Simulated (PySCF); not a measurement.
Ga(F)2(Cl)(NH3) (ClF2GaH3N), SMILES N.[F][Ga]([F])[Cl] (of its parts, which are bonded in the computed structure), neutral, multiplicity 1.

Geometry: PBE0-D3(BJ)/def2-SVP. The structure was generated by enumeration; whether it is a known compound was not checked.

Two levels are set side by side: PBE/def2-TZVP (PySCF) and B3LYP/def2-TZVP (PySCF). Same geometry, gas phase. Differences are taken from unrounded values.

| quantity | B3LYP | PBE | PBE minus B3LYP |
|---|---|---|---|
| orbital gap (eV) | 7.53 | 5.83 | -1.70 |
| highest occupied level (eV) | -8.63 | -7.43 | 1.20 |
| lowest empty level (eV) | -1.10 | -1.60 | -0.50 |
| dipole moment (D) | 6.33 | 6.24 | -0.08 |
| mean polarisability (bohr³) | 44.8 | 47.1 | 2.2 |

PBE's occupied levels lie high since its potential decays too fast outside the molecule; exact exchange lowers them and widens the gap. PBE's more diffuse valence density responds more strongly to a field. Differences between two approximate levels are no errors against the true value.

Rough cost on one machine, each run with all the roots and properties that it gave: B3LYP against PBE within a factor of 2.
